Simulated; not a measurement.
Species: Fm XXVII. Configuration: [Xe] 4f14 5d6 (the NIST ground configuration).

All-electron calculation, scalar-relativistic Kohn-Sham, exchange-only LDA, spin-polarised, spherical densities, point nucleus; open shells are filled with parallel spins first (spin-orbit coupling, left out, can overturn this in heavy ions). Program: a radial shooting solver on a logarithmic mesh with Libxc functionals.

Energy parts (hartree):
| part | energy |
|---|---|
| total | -34447.7869 |
| kinetic | 42389.4597 |
| electron-nucleus | -87058.1541 |
| Hartree | 10717.9123 |
| exchange | -497.0047 |

Orbitals (lengths in bohr, moments of r in powers of bohr):
| orbital | occ. | eigenvalue (hartree) | <1/r> |
|---|---|---|---|
| 1s up | 1 | -5276.325 | 144.9 |
| 1s down | 1 | -5276.323 | 144.9 |
| 2s up | 1 | -1039.922 | 34.14 |
| 2s down | 1 | -1039.873 | 34.14 |
| 2p up | 3 | -838.8754 | 26.90 |
| 2p down | 3 | -838.8308 | 26.91 |
| 3s up | 1 | -287.8608 | 12.45 |
| 3s down | 1 | -287.8324 | 12.45 |
| 3p up | 3 | -233.1676 | 10.46 |
| 3p down | 3 | -233.1379 | 10.46 |
| 3d up | 5 | -192.2146 | 9.598 |
| 3d down | 5 | -192.1741 | 9.598 |
| 4s up | 1 | -94.54691 | 5.477 |
| 4s down | 1 | -94.49693 | 5.476 |
| 4p up | 3 | -76.67542 | 4.690 |
| 4p down | 3 | -76.62485 | 4.691 |
| 4d up | 5 | -61.03291 | 4.240 |
| 4d down | 5 | -60.97424 | 4.241 |
| 4f up | 7 | -45.29236 | 3.913 |
| 4f down | 7 | -45.23318 | 3.916 |
| 5s up | 1 | -39.38523 | 2.629 |
| 5s down | 1 | -39.17837 | 2.638 |
| 5p up | 3 | -33.22092 | 2.287 |
| 5p down | 3 | -32.98752 | 2.292 |
| 5d up | 5 | -27.30334 | 2.032 |
| 5d down | 1 | -27.06176 | 2.033 |

The highest occupied level is 5d down at -736.39 eV. For comparison, the ionisation energy in NIST's Atomic Spectra Database is 749 eV (theoretical). In exact Kohn-Sham theory the highest level is minus the ionisation energy, but local and semilocal functionals leave it too shallow, through self-interaction and a potential that decays too fast; potentials with the right tail come closer. Spin moment in Bohr magnetons: 4.

Cost: the run behind this took 0.31 s of wall time on one thread (processor not recorded).
